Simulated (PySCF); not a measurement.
PBE against CAM-B3LYP for molecules with a metal or metalloid centre: dipole moment.

Values in D, from PySCF. Where two bases are given, the first is that of PBE. CAM-B3LYP is a level with its own limits.

| system | basis | PBE | CAM-B3LYP | PBE − CAM-B3LYP |
|---|---|---|---|---|
| C[Si](C)(O)[Si](C)(O)O singlet | def2-SVP | 1.44 | 1.50 | -0.06 |
| Cr(O)2(Cl)2 singlet | def2-TZVP | 0.62 | 0.47 | 0.15 |
| Ru(O)4 singlet | def2-TZVP | 0.00 | 0.00 | 0.00 |
| Te(OH)(NH2) singlet | def2-TZVP | 1.75 | 1.73 | 0.01 |
| Cl[SiH](Cl)[O][GeH3] singlet | def2-TZVP | 1.96 | 2.03 | -0.07 |
| Si(Me)(OH)3 singlet | def2-TZVP | 1.32 | 1.40 | -0.08 |
| B(GeH3)3 singlet | def2-TZVP | 0.03 | 0.07 | -0.05 |
| C[Si](C)(C)C[SiH](F)F singlet | def2-SVP | 2.59 | 2.75 | -0.15 |
| In(H)2(F)(SH2) singlet | def2-TZVP | 2.35 | 2.52 | -0.18 |
| Ga(Me)2(OH)(OMe2) singlet | def2-SVP | 3.42 | 3.62 | -0.20 |
| Si(H)(OSiH3)3 singlet | def2-SVP | 1.47 | 1.69 | -0.22 |
| In(H)2(Me)(HOMe) singlet | def2-TZVP | 3.68 | 3.80 | -0.12 |
| B(F)2(Ph) singlet | def2-TZVP | 2.29 | 2.40 | -0.11 |
| B(F)2(Me) singlet | def2-TZVP | 1.56 | 1.68 | -0.12 |
| Be(Et)2 singlet | def2-TZVP | 0.04 | 0.05 | -0.01 |
| Sn(OH)3(tBu) singlet | def2-SVP | 2.02 | 2.21 | -0.19 |
| Si(CCH)2(OH)(OMe) singlet | def2-TZVP | 1.63 | 1.81 | -0.18 |
| In(OH)(SiH3)2 singlet | def2-TZVP | 1.51 | 1.83 | -0.32 |
| Al(I)(OH)2 singlet | def2-TZVP | 0.67 | 0.78 | -0.11 |
| Si(F)2(Me)2 singlet | def2-TZVP | 2.40 | 2.52 | -0.12 |
| Ge(Br)2(OH)2 singlet | def2-TZVP | 1.48 | 1.45 | 0.02 |
| Be(OH)(OMe) singlet | def2-TZVP | 0.34 | 0.29 | 0.05 |
| C[SiH](C)C#C[SiH2]N singlet | def2-SVP | 1.06 | 1.08 | -0.03 |
| N[SiH2]C#C[SiH3] singlet | def2-TZVP | 1.38 | 1.31 | 0.07 |

Task: What do these rows say about the size and sign of the difference from CAM-B3LYP?

Result: The mean difference from CAM-B3LYP is -0.08 D (median -0.09) and the mean absolute one 0.11 D (median 0.11); PBE lies above in 5 and below in 19 of 24 cases. It is closest for Ru(O)4 singlet (0.00), Te(OH)(NH2) singlet (0.01), Be(Et)2 singlet (-0.01) and furthest off for In(OH)(SiH3)2 singlet (-0.32), Si(H)(OSiH3)3 singlet (-0.22), Ga(Me)2(OH)(OMe2) singlet (-0.20).
